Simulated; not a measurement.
Consider the substitution at a C–C bond: `COC(=O)CC(=O)C(C)C` + `[NH2][Hf]([Cl])([Cl])[Cl]` → `CC(C)[NH][Hf]([Cl])([Cl])[Cl]` + `COC(=O)CC=O`.

Program: an electronic-structure code. Geometries: PBE0-D4/def2-TZVP. ΔE: electronic, gas phase. CCSD(T)/CBS is the MP2 limit (def2-TZVPP, def2-QZVPP) plus CCSD(T) − MP2 in def2-TZVPP, frozen cores. Functionals use def2-TZVPP. B3LYP here is the variant with VWN-RPA as its local correlation; programs differ in this. HSE06 is defined as in plane-wave codes. def2 core potentials past Kr. For Hf outer-core shells are correlated without core-valence functions, which leaves a few kJ/mol of doubt a bond. One conformer a species, not always the lowest.

| level | ΔE (kJ/mol) | difference from CCSD(T)/CBS |
| --- | --- | --- |
| LDA (SPW92) | 45.7 | 2.0 |
| r2SCAN-D4 | 48.5 | 4.8 |
| PBE0-D4 | 46.1 | 2.4 |
| B3LYP-D4 | 44.2 | 0.5 |
| PBE-QIDH | 44.8 | 1.1 |
| revPBE | 45.9 | 2.2 |
| BLYP | 44.7 | 1.0 |
| PBE0 | 46.8 | 3.1 |
| B3LYP | 45.7 | 2.0 |
| r2SCAN0 | 48.8 | 5.1 |
| HSE06 | 46.6 | 2.9 |
| BHLYP | 46.8 | 3.1 |
| HF/def2-SVP | 40.2 | -3.5 |
| MP2/def2-SVP | 32.5 | -11.2 |
| CCSD(T)/def2-SVP | 30.5 | -13.2 |
| MP2/def2-TZVPP | 41.0 | -2.7 |
| CCSD(T)/CBS | 43.7 | 0 |

Largest T1 diagnostic among the species: 0.015.

At CCSD(T), def2-SVP lies −13.2 kJ/mol from the extrapolated value and def2-TZVPP −3.2 kJ/mol. Leaving LDA and LC-ωPBE aside and taking each functional with its dispersion term where it has one, the values, not all of them listed here, spread over 5.3 kJ/mol, from BLYP-D4 to r2SCAN0-D4.

CCSD(T)/CBS has its own doubt, a few kJ/mol and more with outer-core shells, so smaller differences from it don't rank the levels.

Wall times of runs on species here (7 to 22 atoms): BLYP-D4/def2-TZVPP single point (4 runs), 3.1 to 10 s each on 4 to 5 threads, plus one NVIDIA H100 GPU for 2 of the runs; PBE0-D4/def2-TZVP vibrational analysis (3 runs), 2.1 to 5.3 min each on 4 to 5 threads, plus one NVIDIA H100 GPU for one of the runs. They ran on AMD EPYC 7R13 or Arm Neoverse V1. The hosts and some GPUs were shared with other jobs. The program was a development build.
